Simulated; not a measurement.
## Reading a saddle point

A first-order saddle point of CH3F3OSi, singlet, PBE0-D4/def2-TZVP, with one imaginary mode of 479i cm⁻¹:

Si1  (-0.926, 0.272, -0.024)
O2  (0.285, -1.330, -0.192)
C3  (1.219, -0.511, 0.007)
H4  (0.470, 0.911, 0.238)
F5  (-1.620, -0.517, 1.148)
F6  (-1.338, -0.006, -1.518)
F7  (-1.604, 1.708, 0.181)
H8  (1.713, -0.435, 0.991)
H9  (1.800, -0.091, -0.831)
(Å)

Basis: def2-TZVPP and def2-QZVPP; cores frozen in the correlated methods. Extrapolation: Hartree–Fock as exp(−7.88 √X), correlation as X^−2.97.

**Question.** Which contacts change along the imaginary mode, and what lies on either side? (A judgement: the text doesn't fix the answer.)

**Answer.** Computed: The step is CH₃F₃OSi ([CH3][O][Si]([F])([F])[F]) → SiHF₃ ([F][SiH]([F])[F]) + CH₂O ([CH2][O]), with the molecules in contact on both sides. Shortening one way: Si1–H4; lengthening the same way: Si1–O2, C3–H4.
| pair | one side (Å) | saddle (Å) | other side (Å) |
| --- | --- | --- | --- |
| Si1–H4 | 3.01 | 1.56 | 1.46 |
| Si1–O2 | 1.60 | 2.02 | 2.84 |
| C3–H4 | 1.09 | 1.62 | 3.71 |

**Question.** Which side is lower, and how far does the saddle lie above each? (To be estimated.)

**Answer.** By the calculation: The side with Si1–O2, C3–H4 short is lower by 2.078 eV; the saddle lies 3.757 eV above it and 1.679 eV above the other (CCSD(T) at an estimated basis limit (MP2 extrapolated from triple and quadruple zeta, plus CCSD(T) − MP2 in triple zeta); electronic energies).

The T1 diagnostic stays at or below 0.016.

Labels in which every atom is bracketed show which atoms are joined, not bond orders.

For scale, one of the runs: CCSD(T)/def2-TZVPP, 239 basis functions, launched by `dft run in.yaml --threads 8 --pin off --events-out ev --progress --plain --max-ram 19148MiB`. The run took 89 s on 8 CPU threads of an Intel Xeon Platinum 8488C (shared host), with 5.1 GiB of host memory at its peak.
